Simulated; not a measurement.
Calculated with an electronic-structure code (gas phase, PBE0-D4/def2-TZVP geometries, no zero-point term in ΔE). CCSD(T)/CBS is the MP2 limit (def2-TZVPP, def2-QZVPP) plus CCSD(T) − MP2 in def2-TZVPP, frozen cores. DFT in def2-TZVPP. B3LYP here is the variant with VWN-RPA as its local correlation; programs differ in this. HSE06 is defined as in plane-wave codes. Elements past krypton have def2 core potentials. For Br, Hf outer-core shells are correlated without core-valence functions, which leaves a few kJ/mol of doubt a bond. Scalar relativity is left out up to krypton.

Consider the formal exchange of groups at the Hf–Br bond: `[F][Hf]([F])([Cl])[Br]` + `Fc1ccc[nH]1` → `[F][Hf]([F])([F])[Cl]` + `Brc1ccc[nH]1`.

```
             level  ΔE (kcal/mol)  difference from CCSD(T)/CBS
            PBE-D4          -12.0                          0.0
         revPBE-D4          -13.6                         -1.6
           BLYP-D4          -13.7                         -1.7
         r2SCAN-D4          -10.6                          1.4
            B97M-V          -10.5                          1.5
           PBE0-D4          -10.1                          1.9
          B3LYP-D4          -11.7                          0.3
        r2SCANh-D4          -10.0                          2.0
        r2SCAN0-D4           -9.2                          2.8
          HSE06-D4           -9.9                          2.1
          BHLYP-D4           -9.2                          2.8
      CAM-B3LYP-D4          -11.3                          0.7
           ωB97X-V          -11.2                          0.8
           ωB97M-V          -10.6                          1.4
            B2PLYP          -12.0                          0.0
          PBE-QIDH          -10.6                          1.4
               PBE          -11.4                          0.6
              BLYP          -12.3                         -0.3
            r2SCAN          -10.4                          1.6
              PBE0           -9.6                          2.4
             B3LYP          -10.7                          1.3
           r2SCANh           -9.9                          2.1
           r2SCAN0           -9.1                          2.9
             HSE06           -9.5                          2.5
             BHLYP           -8.7                          3.3
         CAM-B3LYP          -10.8                          1.2
           LC-ωPBE          -11.8                          0.2
RPA@PBE/def2-TZVPP          -11.8                          0.2
       HF/def2-SVP           -3.9                          8.1
      MP2/def2-SVP          -12.3                         -0.3
     CCSD/def2-SVP           -9.5                          2.5
  CCSD(T)/def2-SVP           -9.9                          2.1
     HF/def2-TZVPP           -5.5                          6.5
    MP2/def2-TZVPP          -14.6                         -2.6
   CCSD/def2-TZVPP          -11.0                          1.0
CCSD(T)/def2-TZVPP          -11.7                          0.3
     HF/def2-QZVPP           -5.8                          6.2
    MP2/def2-QZVPP          -14.9                         -2.9
SCS-MP2/def2-QZVPP          -14.3                         -2.3
      HF/CBS(def2)           -5.9                          6.1
       CCSD(T)/CBS          -12.0                            0
```

Largest T1 diagnostic among the species: 0.016.

Leaving LDA and LC-ωPBE aside and taking each functional with its dispersion term where it has one, the values spread over 4.5 kcal/mol, from BLYP-D4 to r2SCAN0-D4. LDA lies +1.9 kcal/mol from PBE without D4. From BLYP to BHLYP (50 % exact exchange), in def2-TZVPP and without D4, ΔE moves by +3.5 kcal/mol.

CCSD(T)/CBS has its own doubt, a few kJ/mol and more with outer-core shells, so smaller differences from it don't rank the levels.

Wall-clock times of runs on species here (5 to 10 atoms): revPBE-D4/def2-TZVPP single point (4 runs), 0.9 to 2.9 s each; BHLYP-D4/def2-TZVPP single point (4 runs), 1.8 to 4.1 s each; B3LYP-D4/def2-TZVPP single point (4 runs), 2.3 to 6 s each; r2SCANh-D4/def2-TZVPP single point (4 runs), 2.8 to 7 s each; wB97M-V/def2-TZVPP single point (4 runs), 5.5 to 14 s each; CCSD(T)/def2-TZVPP single point (4 runs), 70 s to 2.5 min each. They ran on 4 threads of various AMD EPYC, Arm Neoverse and Intel Xeon processors (where recorded). Some hosts were shared with other jobs. The program was a development build.
